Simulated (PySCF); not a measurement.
[Cu(NCH)4]2+ holds Cu(II), d9, at total charge +2. The structure is a PBE0-D3(BJ)/def2-SVP, IEF-PCM water geometry optimised for multiplicity 2; coordination square planar, point group C2v, metal–donor distances 2.00 Å.

Method (PySCF 2.14, density fitting): CASSCF(9,5) with orbitals averaged over all microstates of the shell, strongly contracted NEVPT2 on the averaged canonical orbitals; basis x2c-TZVPall on the metal, x2c-SVPall elsewhere; spin-free X2C; IEF-PCM water; spin-orbit coupling by state interaction with the mean-field operator over all roots.

CASSCF energies above the lowest CASSCF root:

```tsv
state	CASSCF / cm⁻¹
2A2	0
2A1	9732
2A1	9952
2B2	10946
2B1	10947
```

Task: How does dynamic correlation (SC-NEVPT2) move these states?

Result: 
| state | NEVPT2 / cm⁻¹ | shift / cm⁻¹ |
| --- | --- | --- |
| 2A2 | 0 | 0 |
| 2A1 | 13314 | +3582 |
| 2A1 | 13238 | +3286 |
| 2B2 | 14533 | +3587 |
| 2B1 | 14534 | +3587 |

NEVPT2 lifts 2A1 from 9732 to 13314 cm⁻¹; on the d shell alone such lifts tend to overshoot.

The PySCF run behind this (13 atoms in its input) took 12 s (wall time) on one thread of Arm Neoverse V2, with a peak memory of 0.63 GiB. The host was shared, so the time is rough.
